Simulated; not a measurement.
Geometry optimisation, DFT PBE, scalar-relativistic, plane waves, PAW.

The input (input.yaml):

```yaml
crystal:
  lattice:
    - [0.0, 5.43, 5.43]
    - [5.43, 0.0, 5.43]
    - [5.43, 5.43, 0.0]
  atoms:
    - { symbol: Si, position: [0.0, 0.0, 0.0] }
    - { symbol: Si, position: [0.125, 0.125, 0.125] }
    - { symbol: Si, position: [0.0, 0.0, 0.5] }
    - { symbol: Si, position: [0.125, 0.125, 0.625] }
    - { symbol: Si, position: [0.0, 0.5, 0.0] }
    - { symbol: Si, position: [0.125, 0.625, 0.125] }
    - { symbol: Si, position: [0.0, 0.5, 0.5] }
    - { symbol: Si, position: [0.125, 0.625, 0.625] }
    - { symbol: Si, position: [0.5, 0.0, 0.0] }
    - { symbol: Si, position: [0.625, 0.125, 0.125] }
    - { symbol: Si, position: [0.5, 0.0, 0.5] }
    - { symbol: Si, position: [0.625, 0.125, 0.625] }
    - { symbol: Si, position: [0.5, 0.5, 0.0] }
    - { symbol: Si, position: [0.625, 0.625, 0.125] }
    - { symbol: Si, position: [0.5, 0.5, 0.5] }
    - { symbol: Si, position: [0.625, 0.625, 0.625] }
    - { symbol: P, position: [0.2588839, 0.24757145, 1.24014836], spin: 1.0 }
magnetization:
  spin_polarized: true
basis:
  ecutwfc: 420.0
kpoints:
  mp_grid: { grid: [2, 2, 2] }
hamiltonian:
  xc: pbe
  pseudopotentials: { kind: paw, paw: { folder: soft_1 } }
scf:
  occupations: { method: gaussian, width: 0.02 }
  lower_state_search: "off"
relax:
  f_tol: 0.03
  max_steps: 60
  adjacent_minimum: "off"
```

Launched with:

```bash
$ dft run input.yaml --threads 2 --pin off --max-ram 5120MiB --backend cpu --events-out ev --progress --plain --runs-dir out
```

Where does it end, and by what steps?

It converged. Limits of this set-up: coarse k mesh. After 4 steps the energy has fallen by 0.124 eV; Si9 moved furthest, 0.05 Å.

```
step  energy less start (eV)  largest force component (eV/Å)  accepted
   0                  0.0000                           0.858       yes
   1                 -0.1119                           0.254       yes
   2                 -0.1225                           0.063       yes
   3                 -0.1230                           0.063       yes
   4                 -0.1240                           0.024       yes
```

```xyz
17
Lattice="0.0000 5.4300 5.4300 5.4300 0.0000 5.4300 5.4300 5.4300 0.0000" Properties=species:S:1:pos:R:3
Si -0.008 -0.008 0.001
Si 1.339 1.340 1.340
Si 2.717 2.710 -0.029
Si 4.082 4.081 1.349
Si 2.718 -0.027 2.712
Si 4.086 1.345 4.086
Si 5.459 2.709 2.713
Si 6.782 4.077 4.077
Si -0.054 2.707 2.709
Si 1.339 4.091 4.091
Si 2.720 5.482 2.709
Si 4.084 6.775 4.081
Si 2.721 2.707 5.481
Si 4.082 4.079 6.778
Si 5.431 5.424 5.428
Si 6.778 6.775 6.776
P 8.103 8.173 2.746
```

Whether the end is a true minimum wasn't checked by a vibrational analysis.

Run time: 34 s on 2 threads of Intel(R) Xeon(R) Platinum 8488C (Sapphire Rapids), on a shared host, peak memory 0.75 GiB.
